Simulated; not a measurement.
Consider the redistribution: `B[NH][GeH]([CH3])[F]` + `CC(O)[SeH]` → `[CH3][GeH]([F])[SeH]` + `BNC(C)O`.

Computed with an electronic-structure code on PBE0-D4/def2-TZVP structures; ΔE is electronic, products minus reactants. CBS: MP2 limit from def2 TZ/QZ plus the TZ coupled-cluster correction, frozen cores. For Ge, Se outer-core shells are correlated without core-valence functions, which leaves a few kJ/mol of doubt a bond. Scalar relativity is left out up to krypton. One conformer a species, not always the lowest.

```
               species  CCSD(T)/def2-TZVPP energy (Eh)
`B[NH][GeH]([CH3])[F]`                     -2297.14702
          `CC(O)[SeH]`                     -2554.91860
`[CH3][GeH]([F])[SeH]`                     -4616.58597
             `BNC(C)O`                      -235.50186
```

(1) Work out ΔE.

Largest T1 diagnostic among the species: 0.012.

## Answers

(1) ΔE = (-4616.58597) + (-235.50186) − (-2297.14702) − (-2554.91860) = -0.02221 Eh = -58.3 kJ/mol. CCSD(T)/CBS gives -60.5 kJ/mol.

In def2-TZVPP, CCSD(T) changes the Hartree–Fock value by +10.0 kJ/mol (the triples alone add +0.9 kJ/mol) and MP2 changes it by +11.6 kJ/mol.

Wall-clock times of runs on species here (9 to 13 atoms): PBE0-D4/def2-TZVPP single point (4 runs), 2.2 to 4.1 s each; PBE0-D4/def2-TZVP vibrational analysis (2 runs), 3 to 4.8 min each. They ran on 4 threads of various AMD EPYC and Arm Neoverse processors. The hosts were shared with other jobs. The program was a development build.
